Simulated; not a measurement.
`C[O][In]([CH3])[OH]`. Charge 0, multiplicity 1. In: def2 effective core potential.

| atom | x (Å) | y (Å) | z (Å) |
| --- | --- | --- | --- |
| C1 | -1.053 | 0.732 | 1.737 |
| O2 | -1.244 | 0.819 | 0.355 |
| In3 | -0.046 | -0.018 | -0.997 |
| C4 | 1.736 | -1.098 | -0.578 |
| O5 | -0.841 | 0.377 | -2.765 |
| H6 | -1.174 | 1.722 | 2.195 |
| H7 | -1.795 | 0.064 | 2.196 |
| H8 | -0.058 | 0.362 | 2.030 |
| H9 | 1.503 | -1.952 | 0.059 |
| H10 | 2.181 | -1.446 | -1.508 |
| H11 | 2.439 | -0.450 | -0.056 |
| H12 | -1.649 | 0.887 | -2.668 |

(1) What are the harmonic wavenumbers in cm⁻¹ at PBE0-D4/def2-TZVP (finite differences of forces, unscaled)? (An estimate is asked.)

## Answers

(1) The program gave: 11, 39, 76, 86, 107, 130, 219, 359, 507, 534, 610, 728, 742, 828, 1126, 1173, 1195, 1200, 1450, 1452, 1478, 1485, 1499, 2962, 3018, 3042, 3074, 3169, 3181, 3881.

Wall times of runs on this molecule (12 atoms): PBE0-D4/def2-TZVP relaxation, 3 min; PBE0-D4/def2-TZVP vibrational analysis, 4.9 min. They ran on 4 threads of Intel Xeon Platinum 8259CL. The hosts were shared with other jobs. The program was a development build.
